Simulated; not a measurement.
Species: C$_{5}$H$_{8}$, charge 0, multiplicity 1. 
Coordinates optimised at B3LYP-D3(BJ)/def2-TZVP:
SMILES: C(=C)/C=C\C
```xyz
13

C      2.3767    -0.1883     0.1609
C      1.0501    -0.3386     0.1786
C      0.1174     0.6739    -0.2797
C     -1.2188     0.5882    -0.2895
C     -2.0607    -0.5604     0.1651
H      3.0414    -0.9663     0.5113
H      2.8364     0.7220    -0.2065
H      0.6386    -1.2683     0.5559
H      0.5694     1.5897    -0.6497
H     -1.7699     1.4435    -0.6685
H     -2.7426    -0.2459     0.9609
H     -2.6871    -0.9258    -0.6541
H     -1.4742    -1.3980     0.5379
```
Charge 0, spin multiplicity 1.

Wanted: atomisation energy (electronic, to ground-state atoms), in kJ/mol. Valence correlation only, unless marked. Open shells are spin-unrestricted. Spin-orbit coupling is left out. Non-relativistic. The coupled-cluster limit lacks core correlation, which all-electron functionals hold. CBS(X,Y): correlation extrapolated as X^-3; Hartree-Fock from the larger set. The bracket is a focal-point correction in the basis named.

The Hartree-Fock reference is unstable (checked in the largest basis), which strains HF and MP2. 

```csv
level,program,atomisation energy (kJ/mol)
SVWN5/def2-TZVPD,unnamed code,[?]
PBE0/def2-TZVP,unnamed code,[?]
BHLYP-D3(BJ)/def2-TZVPD,unnamed code + dftd3,[?]
HSE06/def2-TZVPD,unnamed code,[?]
SCS-MP2/aug-cc-pVDZ,unnamed code,5162.4
SCS-MP2/cc-pVDZ,unnamed code,5121.4
SCS-MP2/cc-pVTZ,unnamed code,5387.9
"RI-MP2/CBS(cc-pVTZ,cc-pVQZ)+[CCSD(T)-MP2]/cc-pVTZ",unnamed code,5465.0
```

Problem. What belongs in the gaps?

Solution. 
- SVWN5/def2-TZVPD, atomisation energy (kJ/mol): 6219.5
- PBE0/def2-TZVP, atomisation energy (kJ/mol): 5500.8
- BHLYP-D3(BJ)/def2-TZVPD, atomisation energy (kJ/mol): 5346.6
- HSE06/def2-TZVPD, atomisation energy (kJ/mol): 5507.7
